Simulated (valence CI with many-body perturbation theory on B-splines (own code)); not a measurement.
The numbers below are computed, except where a source is named.
# Sensitivity of CI+MBPT for As XIII

Level of theory: relativistic CI+MBPT: three valence electrons over a frozen Dirac-Fock core [Ar], a basis of 6 s, 6 p, 5 d, 5 f, 1 g functions for each j, with the one-electron correlation potential Σ1 (screened to all orders), the two-electron term Σ2, the three-electron term Σ3, Breit, model QED; selected single and double excitations, second order for the rest, scaled by the run's own slope (own B-spline code, finite nucleus).

No measured levels were compared; by estimate terms of the open shell hold to 2 to 4 % of their energy, and close levels can change places. Only levels of the ground parity were solved; by the run's estimate the other parity begins above the list, which can be wrong where configurations are misplaced.

The reference run has the lowest level 3d³ ⁴F_3/2 and an ionisation energy of 375.196 eV. Its largest variational space holds 2272 state functions.

Names give the largest LS component (configuration and term), which can be under half, so a name can repeat, a term be missing and a line seem to break the LS rules; names also repeat where a configuration has a term twice. Letters in brackets count levels of one name in rising energy.

Changed runs:
A. correlating orbitals by l 3 3 3 3 1 → 4 4 3 0 0
B. Breit term on → off; QED terms on → off
C. hole-hole ladder in Σ2 on → off
D. start configuration 3d3 → 3s3 (bad on purpose)

Excitation energies of the reference run in cm⁻¹, and shifts in cm⁻¹:

| Level | Reference | A | B | C |
| --- | --- | --- | --- | --- |
| 3d³ ⁴F_5/2 | 3204 | -18 | +297 | -50 |
| 3d³ ⁴F_7/2 | 7065 | -23 | +698 | -74 |
| 3d³ ⁴F_9/2 | 11252 | -8.8 | +1155 | -67 |
| 3d³ ⁴P_3/2 | 36162 | +872 | +139 | +2643 |
| 3d³ ⁴P_1/2 | 36280 | +777 | +273 | +2450 |
| 3d³ ²G_7/2 | 40459 | +923 | +625 | +340 |
| 3d³ ⁴P_5/2 | 41432 | +755 | +609 | +2400 |
| 3d³ ²G_9/2 | 42997 | +921 | +835 | -76 |
| 3d³ ²D_3/2 [a] | 50507 | +1486 | +290 | +4186 |
| 3d³ ²P_1/2 | 53012 | +1507 | +507 | +3958 |
| 3d³ ²H_9/2 | 56637 | +1010 | +1035 | -1131 |
| 3d³ ²H_11/2 | 57422 | +1028 | +1250 | -1535 |
| Ionisation energy (eV) | 375.196 | -0.132 | +0.045 | -0.183 |

Run D: It gave no result: a shell was given more electrons than it holds. The program said: "a valence shell holds more than 4l+2 electrons".

Timing: 4 of the runs behind this took 15 to 18 s of wall time each, on one thread of Arm Neoverse V1. The hosts were shared with other jobs.
